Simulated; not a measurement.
One start relaxed at several levels (unnamed code in def2-TZVP with def2 ECPs; PBE unrestricted, r2SCAN unrestricted, B3LYP (VWN5) unrestricted, PBE0 unrestricted): Sb(Me)3, multiplicity 1.

```xyz
13

Sb    -0.0225     0.0272     1.2201
C      0.2010    -1.8234     0.1059
H      0.8433    -2.5080     0.5957
H      0.6430    -1.6063    -0.8515
H     -0.7846    -2.2787    -0.0297
C      1.4408     1.0876     0.0568
H      2.4609     0.7261     0.2650
H      1.4050     2.0947     0.2415
H      1.2366     0.9468    -0.9944
C     -1.6513     0.7646    -0.0040
H     -2.5506     0.1916     0.2737
H     -1.4037     0.5925    -1.0464
H     -1.8178     1.7854     0.1674
```
Charge 0, spin multiplicity 1.

Bonds are judged by distance (1.2 times the sum of covalent radii, 1.32 for bridging hydrogen, 1.5 where pieces are held stiffly; atoms across a flat four-ring of two O, N, S or halogen bridges, and doubly bridged s-block atoms, are not joined).

| level | first stationary point | lowering from it (kcal/mol) | final structure | point group | C–Sb bonds (Å) | C–H bonds (Å) | lowest mode (cm⁻¹) | rough cost (core-s, shared machine) |
|---|---|---|---|---|---|---|---|---|
| PBE | minimum | 0.0 | same bonds, pyramidal, angles summing to 284° | C3v | 2.184 | 1.098 | 105 | 500 |
| r2SCAN | minimum | 0.0 | same bonds, pyramidal, angles summing to 282° | C3v | 2.166 | 1.091 | 106 | 800 |
| B3LYP (VWN5) | minimum | 0.0 | same bonds, pyramidal, angles summing to 285° | C3v | 2.183 | 1.090 | 110 | 900 |
| PBE0 | minimum | 0.0 | same bonds, pyramidal, angles summing to 285° | C3v | 2.159 | 1.091 | 110 | 700 |

No other multiplicity that converged ends lower. At the end point <S²> = 0.00. Spin–orbit coupling is left out, which matters for heavy atoms.
